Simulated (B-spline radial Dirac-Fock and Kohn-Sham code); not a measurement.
# Compton profile of Po¹²⁺

System: the Po¹²⁺ ion in the configuration [Xe] 4f14 5d4.

Level of theory: the impulse approximation on Dirac-Fock densities; a radial atomic solver. pz is in atomic units of momentum; subshell profiles are per electron, for a selection of subshells; open shells are spread over both j values by their weights.

| pz | J total | J 1s1/2 | J 3p1/2 | J 5s1/2 | J 5d5/2 |
| --- | --- | --- | --- | --- | --- |
| 0 | 5.539 | 0.00852 | 0.0389 | 0.284 | 0.168 |
| 0.3 | 5.514 | 0.00852 | 0.0389 | 0.273 | 0.168 |
| 0.4 | 5.495 | 0.00852 | 0.0389 | 0.265 | 0.168 |
| 0.5 | 5.469 | 0.00852 | 0.0389 | 0.255 | 0.168 |
| 0.6 | 5.438 | 0.00852 | 0.0389 | 0.243 | 0.168 |
| 0.8 | 5.355 | 0.00852 | 0.0389 | 0.216 | 0.168 |
| 1 | 5.245 | 0.00852 | 0.0389 | 0.186 | 0.167 |
| 1.2 | 5.107 | 0.00852 | 0.0389 | 0.155 | 0.164 |
| 1.4 | 4.942 | 0.00852 | 0.0389 | 0.126 | 0.160 |
| 1.6 | 4.754 | 0.00852 | 0.0389 | 0.0995 | 0.153 |
| 1.8 | 4.550 | 0.00851 | 0.0389 | 0.0775 | 0.144 |
| 2 | 4.336 | 0.00851 | 0.0389 | 0.0602 | 0.132 |
| 2.5 | 3.811 | 0.00850 | 0.0388 | 0.0357 | 0.0963 |
| 3 | 3.370 | 0.00850 | 0.0386 | 0.0291 | 0.0606 |
| 4 | 2.789 | 0.00848 | 0.0380 | 0.0274 | 0.0179 |
| 5 | 2.387 | 0.00845 | 0.0369 | 0.0186 | 0.00741 |
| 7 | 1.651 | 0.00838 | 0.0328 | 0.00453 | 0.00621 |
| 10 | 0.9426 | 0.00823 | 0.0233 | 0.00311 | 0.00203 |
| 15 | 0.4664 | 0.00789 | 0.00876 | 0.000685 | 0.000421 |
| 20 | 0.2624 | 0.00745 | 0.00268 | 0.000300 | 0.000373 |
| 30 | 0.1030 | 0.00636 | 0.00143 | 0.000142 | 0.000111 |
| 40 | 0.04863 | 0.00519 | 0.00113 | 2.58e-05 | 2.42e-05 |
| 60 | 0.01571 | 0.00317 | 0.000355 | 9.24e-06 | 1.53e-06 |
| 100 | 0.003465 | 0.00108 | 3.68e-05 | 4.00e-06 | < 1e-6 |

J(0) = 5.539. The 5p3/2 subshell gives the largest part, 14 %.

Mean momentum ⟨p⟩ by subshell (a.u.): 1s1/2 94.3, 2s1/2 33.6, 2p1/2 44.0, 2p3/2 37.2, 3s1/2 16.9, 3p1/2 20.1, 3p3/2 18.1, 3d3/2 21.7, 3d5/2 21.1, 4s1/2 8.87, 4p1/2 9.98, 4p3/2 9.12, 4d3/2 10.2, 4d5/2 9.89, 4f5/2 10.6, 4f7/2 10.4, 5s1/2 4.25, 5p1/2 4.59, 5p3/2 4.24, 5d3/2 4.36, 5d5/2 4.26.

Values without a named source are computed, but for edge energies of neutral atoms, which are taken from tables.
